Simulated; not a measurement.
Species: Th11+. Configuration: [Xe] 4f14 5d10 6s1.

Calculated with a radial shooting solver on a logarithmic mesh with Libxc functionals: scalar-relativistic Kohn-Sham, LDA (Slater exchange, VWN5 correlation), spin-polarised, spherical densities, finite nucleus; open shells are filled with parallel spins first (spin-orbit coupling, left out, can overturn this in heavy ions); Fermi nuclear charge, rms radius 5.7848 fm.

Energy parts (hartree):
| part | energy |
|---|---|
| total | -26390.9877 |
| kinetic | 30721.7157 |
| electron-nucleus | -66094.0553 |
| Hartree | 9416.3064 |
| exchange-correlation | -434.9545 |

Orbitals (lengths in bohr, moments of r in powers of bohr; <r^-3> diverges for s and p1/2; r(90%) holds 90 % of the orbital's charge):
| orbital | occ. | eigenvalue (hartree) | <1/r> | <r^-3> | r(90%) |
|---|---|---|---|---|---|
| 1s up | 1 | -4041.764 | 117.8 | - | 0.0261 |
| 1s down | 1 | -4041.760 | 117.8 | - | 0.0261 |
| 2s up | 1 | -754.1799 | 27.76 | - | 0.0925 |
| 2s down | 1 | -754.1780 | 27.76 | - | 0.0925 |
| 2p up | 3 | -632.7955 | 23.48 | 43250 | 0.0897 |
| 2p down | 3 | -632.7937 | 23.48 | 43250 | 0.0897 |
| 3s up | 1 | -193.1780 | 10.25 | - | 0.224 |
| 3s down | 1 | -193.1760 | 10.25 | - | 0.224 |
| 3p up | 3 | -159.2665 | 9.041 | 10400 | 0.234 |
| 3p down | 3 | -159.2645 | 9.041 | 10400 | 0.234 |
| 3d up | 5 | -128.6829 | 8.413 | 1179 | 0.220 |
| 3d down | 5 | -128.6811 | 8.413 | 1179 | 0.220 |
| 4s up | 1 | -52.65491 | 4.470 | - | 0.475 |
| 4s down | 1 | -52.65198 | 4.470 | - | 0.475 |
| 4p up | 3 | -41.55261 | 3.954 | 2704 | 0.515 |
| 4p down | 3 | -41.54938 | 3.954 | 2705 | 0.515 |
| 4d up | 5 | -29.99946 | 3.572 | 278.2 | 0.549 |
| 4d down | 5 | -29.99596 | 3.572 | 278.2 | 0.548 |
| 4f up | 7 | -17.62374 | 3.226 | 61.40 | 0.574 |
| 4f down | 7 | -17.62017 | 3.226 | 61.40 | 0.574 |
| 5s up | 1 | -15.80423 | 2.009 | - | 0.979 |
| 5s down | 1 | -15.79681 | 2.009 | - | 0.979 |
| 5p up | 3 | -12.37342 | 1.744 | 635.4 | 1.10 |
| 5p down | 3 | -12.36319 | 1.745 | 636.6 | 1.10 |
| 5d up | 5 | -8.64306 | 1.459 | 54.22 | 1.31 |
| 5d down | 5 | -8.62491 | 1.463 | 54.55 | 1.30 |
| 6s up | 1 | -6.56062 | 0.9651 | - | 1.92 |
| 6s down | 0 | -6.50682 | 0.9676 | - | 1.92 |

The highest occupied level is 6s up at -178.52 eV. The spin density at the nucleus is 1508 e/bohr^3 (1s 4, 2s 1, 3s 0, 4s -0, 5s -3, 6s 1506). The density falls to 0.001 e/bohr^3 at r = 2.41 bohr. Spin moment in Bohr magnetons: 1. The electron density at the nucleus is 5.702e+06 e/bohr^3 (large components only).

Timing: the run behind this took 0.29 s of wall time on one thread (processor not recorded).
